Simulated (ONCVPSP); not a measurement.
## Er (Z = 68): variants of one ONCV potential

Base potential:

Er, optimised norm-conserving Vanderbilt (ONCV), made with ONCVPSP 4.0.1 (PBEsol, scalar-relativistic). Core [Kr], reference 4d10 4f12 5s2 5p6 6s1.5 (charge +0.5). Waves: 5s+6s: rc 1.85 bohr, ncon 4, nbas 9, qcut 5.7 1/bohr, 2 projectors; 5p: rc 1.55 bohr, ncon 5, nbas 9, qcut 5.8 1/bohr, 2 projectors, debl 0.6 Ha; 4d: rc 0.75 bohr, ncon 4, nbas 9, qcut 18 1/bohr, 1 projector; 4f: rc 0.95 bohr, ncon 5, nbas 10, qcut 19.5 1/bohr, 3 projectors, debl 3.5 Ha. Local part: polynomial inside 0.70 bohr (lpopt 5, dvloc0 1 Ha). Core correction: Teter function fitted to the true core (icmod 2), fcfact 0.35.

In the p channel the program set the typed energies aside and used -1.087, 0.250 Ha.

All-electron outer shells of the reference configuration (PBEsol, scalar-relativistic, ld1.x):

```tsv
shell	level (eV)	outermost node (bohr)	outermost maximum (bohr)
4d	-168.36	0.25	0.51
5s	-55.08	0.60	1.11
5p	-29.59	0.65	1.28
6s	-6.37	1.51	3.26
4f	-6.32	–	0.51
```

Cutoffs, loose and tight: the cutoffs (Ha) at which the residual kinetic energy of the hardest occupied pseudo-wave falls to 1 and 0.1 mHa per electron. They do not see the model core or the augmentation charge, which bear on the density cutoff. Test errors are all-electron minus pseudo excitation energies from the reference, over the configurations 4d10 4f12 5s2 5p6 6s2; 4d10 4f12 5s2 5p6 6s1; 4d10 4f12 5s2 5p6 6s0; 4d10 4f11 5s2 5p6 5d1 6s2. A dash means not determined; rows that change the core or the reference have their own tests.

A true bound ghost makes a file unfit for plane-wave use even where its test errors are small: the radial tests pick states by their node count and pass the ghost by.

| change | outcome | cutoff, loose | cutoff, tight | bound ghosts | GHOST(+) flags above zero | largest test error (meV) |
| --- | --- | --- | --- | --- | --- | --- |
| base | generated, projector energies reset by the program | 160 Ha | 179 Ha | s, p | none | tests left out (the all-electron energies of this program are off by 10 to 40 meV for near-neutral 4f atoms) |
| s: qcut 3.8; p: qcut 3.8; d: qcut 11.9; f: qcut 12.9 | generated, projector energies reset by the program | 538 Ha | 668 Ha | s, p, f | f | tests left out (the all-electron energies of this program are off by 10 to 40 meV for near-neutral 4f atoms) |
| s: qcut 4.1; p: qcut 4.2; d: qcut 12.9; f: qcut 14 | generated, projector energies reset by the program | 499 Ha | 576 Ha | s, p | f | tests left out (the all-electron energies of this program are off by 10 to 40 meV for near-neutral 4f atoms) |
| s: qcut 4.8; p: qcut 4.9; d: qcut 15.2; f: qcut 16.5 | generated, projector energies reset by the program | 135 Ha | 456 Ha | s, p | none | tests left out (the all-electron energies of this program are off by 10 to 40 meV for near-neutral 4f atoms) |
| s: qcut 5.1; p: qcut 5.2; d: qcut 16.2; f: qcut 17.6 | generated, projector energies reset by the program | 142 Ha | 265 Ha | s, p | none | tests left out (the all-electron energies of this program are off by 10 to 40 meV for near-neutral 4f atoms) |
| s: qcut 5.9; p: qcut 6; d: qcut 18.5; f: qcut 20 | generated, projector energies reset by the program | 163 Ha | 184 Ha | s, p | none | tests left out (the all-electron energies of this program are off by 10 to 40 meV for near-neutral 4f atoms) |
| s: qcut 6.2; p: qcut 6.3; d: qcut 19.7; f: qcut 21.3 | generated, projector energies reset by the program | 176 Ha | 201 Ha | s, p | none | tests left out (the all-electron energies of this program are off by 10 to 40 meV for near-neutral 4f atoms) |
| s: qcut 6.8; p: qcut 7; d: qcut 21.6; f: qcut 23.4 | generated, projector energies reset by the program | 198 Ha | 229 Ha | s, p | none | tests left out (the all-electron energies of this program are off by 10 to 40 meV for near-neutral 4f atoms) |
| s: qcut 7.3; p: qcut 7.4; d: qcut 23; f: qcut 24.9 | generated, projector energies reset by the program | 209 Ha | 245 Ha | s, p | none | tests left out (the all-electron energies of this program are off by 10 to 40 meV for near-neutral 4f atoms) |
| s: qcut 7.7; p: qcut 7.8; d: qcut 24.3; f: qcut 26.3 | failed: ERROR pspot: first pseudo wave function has node, program will stop | – | – | – | – | – |
| s: qcut 8.3; p: qcut 8.5; d: qcut 26.4; f: qcut 28.5 | failed: ERROR pspot: first pseudo wave function has node, program will stop | – | – | – | – | – |

Time and hardware: 10 timed runs behind this (2 unconverged or failed) lasted 1.1 to 6.5 s of wall time each (median 6.2 s), on one thread (processor not recorded).
